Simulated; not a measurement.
A set of 12 reactions (ligand exchange), with CCSD(T)/CBS values in kJ/mol:

```
                                                                         reaction      ΔE
                `[NH2][Cd][O][SiH3]` + `O[SiH3]` → `[SiH3][O][Cd][O][SiH3]` + NH₃   -32.1
                              `C[Se][SnH3]` + `[AsH3]` → `C[Se][AsH2]` + `[SnH4]`    46.0
                                        `[SH][InH2]` + CH₃SH → `C[S][InH2]` + H₂S     6.8
        `B[Si](F)(F)[SiH3]` + `[OH][GaH][F]` → `[F][GaH][O][SiH3]` + `B[SiH](F)F`  -113.1
 `[F][Sc]([Cl])[O][SiH3]` + `N=C=C(O)F` → `OC(F)=C=N[SiH3]` + `[OH][Sc]([F])[Cl]`    62.1
                   `FC[SiH]([SiH3])S` + `O=C(O)O` → `O=C(O)O[SiH3]` + `FC[SiH2]S`   -82.4
                            `[GeH3][N]1C=C1` + `OPO` → `O[P](O)[GeH3]` + `C1=CN1`   -17.1
              `[OH][Zr]([OH])([OH])[Cl]` + H₂S → `[OH][Zr]([OH])([OH])[SH]` + HCl    71.7
                              `C[SiH2]NCF` + `[SiH3]S` → `C[SiH2]S[SiH3]` + `NCF`   -23.9
                       `CN(C)[SiH2]S` + `[OH][AlH2]` → `[AlH2][O][SiH2]S` + `CNC`   -60.2
`C[SiH2][Al]([CH3])[Cl]` + `[NH2][GeH3]` → `C[SiH2][NH][GeH3]` + `[CH3][AlH][Cl]`   -59.3
                                `CO[Si](N)(F)F` + CH₃NH₂ → `CN[Si](F)(F)OC` + NH₃    -3.1
```

Program: an electronic-structure code. Geometries: PBE0-D4/def2-TZVP. ΔE: electronic, gas phase. CCSD(T)/CBS adds triple-zeta CCSD(T) − MP2 to the extrapolated MP2 energy (def2 sets, frozen cores). This one scheme is used for every species. DFT in def2-TZVPP. B3LYP here is the variant with VWN-RPA as its local correlation; programs differ in this. def2 core potentials past Kr. For As, Cd, Ga, Ge, In, Sc, Se, Sn, Zr outer-core shells are correlated without core-valence functions, which leaves a few kJ/mol of doubt a bond. Scalar relativity is left out up to krypton. One conformer a species, not always the lowest.

(1) Give the mean, mean absolute and largest difference (level minus CCSD(T)/CBS, kJ/mol) for: r2SCAN-D4, PBE0-D4, B3LYP-D4, ωB97X-V, r2SCAN, PBE0, B3LYP, MP2/def2-TZVPP, CCSD/def2-TZVPP, CCSD(T)/def2-TZVPP, MP2/def2-QZVPP, SCS-MP2/def2-QZVPP, MP2/CBS(def2), CCSD/CBS(def2). (Estimate.)

The largest T1 diagnostic in the set is 0.017, for `[OH][Zr]([OH])([OH])[SH]` (customary mark 0.02).

CCSD(T)/CBS is a level of theory with its own doubt, and the functionals carry their triple-zeta basis error, so these figures describe this set and don't rank the functionals.

## Answers

(1) The calculation gave: 
```csv
level,mean,mean absolute,largest
r2SCAN-D4,0.6,4.6,10.8
PBE0-D4,2.4,8.5,20.3
B3LYP-D4,-0.6,3.0,-10.3
ωB97X-V,-0.1,3.0,-8.2
r2SCAN,0.6,4.9,10.5
PBE0,2.7,8.4,19.3
B3LYP,0.1,4.7,-10.4
MP2/def2-TZVPP,-2.0,4.7,-10.5
CCSD/def2-TZVPP,-0.9,3.3,-7.8
CCSD(T)/def2-TZVPP,-0.5,1.8,-8.6
MP2/def2-QZVPP,-1.9,4.1,-10.0
SCS-MP2/def2-QZVPP,-2.4,5.0,-14.9
MP2/CBS(def2),-1.5,4.1,-8.5
CCSD/CBS(def2),-0.4,2.0,-4.4
```

Wall-clock times of runs on species here (2 to 14 atoms): PBE0-D4/def2-TZVPP single point (46 runs), 0.2 to 6 s each on 2 to 4 threads, plus one NVIDIA H100 GPU for 2 of the runs; wB97X-V/def2-TZVPP single point (46 runs), 0.45 to 17 s each on 2 to 4 threads, plus one NVIDIA H100 GPU for 2 of the runs; MP2/def2-QZVPP single point (38 runs), 4.3 to 41 s each on 2 to 4 threads, plus one NVIDIA H100 GPU for 3 of the runs; PBE0-D4/def2-TZVP vibrational analysis (41 runs), 1.5 s to 3.7 min each on 2 to 4 threads, plus one NVIDIA H100 GPU for 3 of the runs. They ran on various AMD EPYC, Arm Neoverse and Intel Xeon processors (where recorded). Some hosts and some GPUs were shared with other jobs. The program was a development build.
